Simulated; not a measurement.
Coupled-cluster diagnostics for the cluster MnO2⁻.

Geometry of the singlet (PBE0-D4/def2-TZVPD):

```tsv
atom	x (Å)	y (Å)	z (Å)
Mn1	-0.600	0.681	0.598
O2	-0.257	-0.497	-0.680
O3	0.857	-0.184	0.082
```

Correlated methods freeze 7 core orbitals; core or outer-core shells of Mn are correlated, in sets that lack core-valence functions. The structure holds 1 bond(s) between oxygen atoms. No other spin state of charge -1 was run. Another isomer (quintet) lies 6.00 eV lower at PBE0-D4/def2-TZVPD; other spin states weren't run for this one.

**Question.** Estimate the CCSD(T) correlation energy, the shares of MP2 and (T), T1 and the reference's ⟨S²⟩ for: charge -1, singlet, own geometry in def2-TZVPPD; and the rough time on 4 threads of Arm Neoverse N1 on a shared host.

**Answer.** 
```json
{"state": "charge -1, singlet, own geometry", "basis": "def2-TZVPPD", "correlation (eV)": "-31.335", "MP2 share (%)": "92.0", "(T) share (%)": "6.2", "T1": "0.127", "⟨S²⟩ (pure)": "0.00 (0.00)", "wall time": "45 s", "remarks": "large T1 (0.127), restricted SCF unstable"}
```
Customary marks for T1 are 0.02 (closed shells), 0.045 (open shells) and about 0.05 (3d metals). T1 exceeds 0.02 in 1 of 1 rows and 0.045 in 1; the higher it lies, the less the single-reference result can be trusted.
